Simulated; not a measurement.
Consider the hydrogenolysis of a B–Br bond: `COB(Br)Br` + H₂ → `COBBr` + HBr.

Isolated molecules relaxed with PBE0-D4/def2-TZVP; ΔE leaves out vibrations. CCSD(T)/CBS adds triple-zeta CCSD(T) − MP2 to the extrapolated MP2 energy (def2 sets, frozen cores). This one scheme is used for every species. Functionals use def2-TZVPP. For Br outer-core shells are correlated without core-valence functions, which leaves a few kJ/mol of doubt a bond. Scalar relativity is left out up to krypton. One conformer a species, not always the lowest.

```csv
level,ΔE (eV)
BLYP-D4,0.52
r2SCAN,0.54
```

What does CCSD(T)/CBS give? (Estimate.)

Computed: +0.53 eV. The listed levels differ from it by -0.01, 0.01 eV.

Largest T1 diagnostic among the species: 0.011.

From r2SCAN to r2SCAN0 (25 % exact exchange), in def2-TZVPP and without D4, ΔE moves by −0.04 eV. In def2-TZVPP, CCSD(T) changes the Hartree–Fock value by +0.27 eV (the triples alone add +0.06 eV) and MP2 changes it by +0.40 eV.

CCSD(T)/CBS has its own doubt, a few kJ/mol and more with outer-core shells, so smaller differences from it don't rank the levels.

Wall times of runs on species here (2 to 8 atoms): BLYP-D4/def2-TZVPP single point (4 runs), 0.1 to 1.8 s each; PBE0-D4/def2-TZVP vibrational analysis (4 runs), 0.15 s to 2.6 min each. They ran on 2 to 4 threads of AMD EPYC 7R13 (where recorded). Some hosts were shared with other jobs. The program was a development build.
